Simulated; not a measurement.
Results at the PBE0-D4/def2-TZVP geometry: size of the dipole moment (B3LYP/def2-TZVPP) 2.04 D; size of the dipole moment (PBE/def2-TZVPP) 2.02 D; HOMO–LUMO gap (B3LYP/def2-TZVPP) 7.44 eV.

Each molecule was computed in one conformer, which needn't be the lowest.

Problem. Which molecule gave them?
A. `[OH][GeH]1[O][AlH]1`
B. `FC[BH][AlH2]`
C. `OB(F)[SiH2][SiH3]`
D. `C[CH](O)[SnH3]`

Solution. D. The others give `[OH][GeH]1[O][AlH]1`: 3.20, 2.82, 4.45; `OB(F)[SiH2][SiH3]`: 1.23, 1.29, 6.95; `FC[BH][AlH2]`: 2.98, 2.82, 4.55.

B3LYP here is the variant with VWN-RPA as its local correlation; programs differ in this.

Wall-clock times of runs on species here: PBE0-D4/def2-TZVP vibrational analysis (2 runs), 97 s to 2.1 min each. They ran on 2 threads of AMD EPYC 7B13 or Arm Neoverse V2. Shared hosts; development build.
